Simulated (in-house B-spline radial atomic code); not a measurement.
# Ionising the curium ion Cm⁴⁺ with different functionals

Computed with a B-spline radial code for spherical atoms: scalar-relativistic (spin-free X2C) Hamiltonian, Fermi nucleus of rms radius 5.81532 fm, spin-polarised at highest spin, spherical fractional occupations for the functionals, and exact exchange of hybrids averaged over the configuration. The ionisation energy is the difference of two self-consistent energies, [Rn] 5f6 → [Rn] 5f5, without Breit or QED terms; ε is the level of the shell that loses the electron (its least bound occupied spin orbital). There is no spin-orbit coupling in this Hamiltonian.

```json
{"method": "PBE0", "rung": "global hybrid", "ΔSCF (eV)": "55.51", "-ε(5f) (eV)": "49.89"}
{"method": "B3LYP", "rung": "global hybrid", "ΔSCF (eV)": "55.41", "-ε(5f) (eV)": "49.28"}
{"method": "TPSSh", "rung": "global hybrid", "ΔSCF (eV)": "55.58", "-ε(5f) (eV)": "48.40"}
{"method": "BHandHLYP", "rung": "global hybrid", "ΔSCF (eV)": "55.00", "-ε(5f) (eV)": "51.98"}
{"method": "r2SCAN0", "rung": "global hybrid", "ΔSCF (eV)": "55.73", "-ε(5f) (eV)": "50.13"}
{"method": "B97-1", "rung": "global hybrid", "ΔSCF (eV)": "55.44", "-ε(5f) (eV)": "49.40"}
{"method": "HSE06", "rung": "range-separated hybrid", "ΔSCF (eV)": "55.49", "-ε(5f) (eV)": "49.45"}
{"method": "wB97X", "rung": "range-separated hybrid", "ΔSCF (eV)": "55.30", "-ε(5f) (eV)": "52.28"}
{"method": "CAM-B3LYP", "rung": "range-separated hybrid", "ΔSCF (eV)": "55.30", "-ε(5f) (eV)": "51.16"}
{"method": "LC-wPBE", "rung": "range-separated hybrid", "ΔSCF (eV)": "55.43", "-ε(5f) (eV)": "52.52"}
```

Problem. Among the functionals, which spreads more, the ΔSCF values or the orbital energies?

Solution. The orbital energies: ΔSCF values span about 0.73 eV and the orbital energies 4.11 eV; here energy differences depend much less on the functional than eigenvalues do.

Problem. How do they compare with the NIST value?

Solution. NIST lists 51 eV ± 1.9 (tabulated theory, ground level to ground level). Errors run from +4.00 to +4.73 eV. The correlated functionals all miss on the same side by more than they spread, so the cause is common to them (spin-orbit coupling, Breit-QED terms, multiplet and fine-structure energies, or a listed next ion that isn't the cheapest removal here) and closeness doesn't rank the functionals.

Timing: 10 timed runs behind this took 1.2 to 9.4 s of wall time each (median 1.6 s), on one thread (processor not recorded).
